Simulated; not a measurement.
Results of a calculation; reference values are marked as such.
Q: Species: Hs II. Configuration: [Rn] 5f14 6d6 7s1 (not the ground configuration). Code: a radial shooting solver on a logarithmic mesh with Libxc functionals. Model: scalar-relativistic Kohn-Sham, r2SCAN, spin-polarised, spherical densities, finite nucleus; open shells are filled with parallel spins first (spin-orbit coupling, left out, can overturn this in heavy ions); meta-GGA in the generalised Kohn-Sham scheme; Fermi nuclear charge, rms radius 5.97 fm (estimated from 0.836 A^(1/3) + 0.57 fm). Some entries of the table are withheld. Estimate them.

orbital,occ.,eigenvalue (Ry),<r^2> (bohr^2),<r> (bohr)
1s up,1,-12811.48,0.0001598,0.01051
1s down,1,-12811.48,0.0001598,0.01051
2s up,1,-2565.375,0.002333,0.04407
2s down,1,-2565.363,0.002333,0.04407
2p up,3,-1976.462,0.002341,0.04358
2p down,3,-1976.452,0.002341,0.04358
3s up,1,-681.8978,0.01509,0.1146
3s down,1,-681.8960,0.01509,0.1146
3p up,3,-523.4903,0.01763,0.1231
3p down,3,-523.4881,0.01763,0.1231
3d up,5,-419.3755,0.01499,0.1133
3d down,5,-419.3685,0.01499,0.1133
4s up,1,-191.4171,0.06765,0.2448
4s down,1,-191.4087,0.06765,0.2448
4p up,3,-139.9693,0.08376,0.2716
4p down,3,-139.9632,0.08376,0.2716
4d up,5,-100.1276,0.09045,0.2806
4d down,5,-100.1191,0.09044,0.2806
4f up,7,-62.05916,0.08291,0.2680
4f down,7,-62.05043,0.08291,0.2679
5s up,1,-47.95856,0.2673,0.4891
5s down,1,-47.93376,0.2674,0.4892
5p up,3,-31.17149,0.3528,0.5609
5p down,3,-31.15140,0.3529,0.5610
5d up,5,-16.92288,0.4600,0.6371
5d down,5,-16.90545,0.4598,0.6370
6s up,1,-8.43186,1.191,1.033
6s down,1,-8.35869,1.172,1.025
6p up,3,-4.21999,1.917,1.306
6p down,3,-4.04565,1.847,1.283
5f up,7,(1),0.7612,0.8037
5f down,7,(2),0.7477,0.7980
7s up,1,-1.21331,7.429,2.576
6d up,5,(3),4.510,1.973
7s down,0,-0.91920,8.540,2.749
6d down,1,(4),4.772,2.010

A: 
(1) 5f up eigenvalue (Ry): -3.81209
(2) 5f down eigenvalue (Ry): -3.77390
(3) 6d up eigenvalue (Ry): -1.06551
(4) 6d down eigenvalue (Ry): -0.79048

Timing: the run behind this needed 0.36 s on one thread (processor not recorded).
